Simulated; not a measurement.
The In1–H2 bond of H6InN (SMILES N.[InH3]) is stretched (multiplicity 1, the rest rigid).
Geometry at rest (charge 0, multiplicity 1):
```xyz
8

In    -0.3196    -0.0495     0.2361
H      0.5399    -0.8025     1.5501
H     -0.7235     1.6402     0.3527
H     -1.2110    -1.0539    -0.8723
N      1.6192     0.2510    -1.1964
H      1.3560     0.6955    -2.0691
H      2.0478    -0.6421    -1.4135
H      2.3147     0.8332    -0.7427
```

Cores are frozen in the correlated methods. Filled d and f shells under p-block atoms count as core.

Run with an electronic-structure code (Gaussian orbitals).  In def2 rows elements past Kr take small-core potentials, without spin–orbit coupling.

Energies above the point at 1.741 Å (the B3LYP-D3(BJ) bond length), FIC-MRCISD+Q on CASSCF(2,2)/def2-TZVPP (kcal/mol): 6.41 at 1.567 Å; 2.36 at 1.915 Å; 77.13 at 5.572 Å.

**Question.** Take the last value as the depth D of a Morse curve D(1 − e^(−a(R − R₀)))², fit a and R₀ to the two near points, and test it at 2.351 and 3.047 Å.

**Answer.** 
With D = 77.1, both near points (counted from the curve's value at 1.741 Å) are met by a = 1.29 Å⁻¹ and R₀ = 1.764 Å, so k = 2Da² = 257 kcal/(mol Å²). The curve then gives 21.7 and 50.5 kcal/mol; the level itself gives 22.0 and 53.4, so Morse is off by -0.3 and -2.9.

The program is a code for electronic structure.
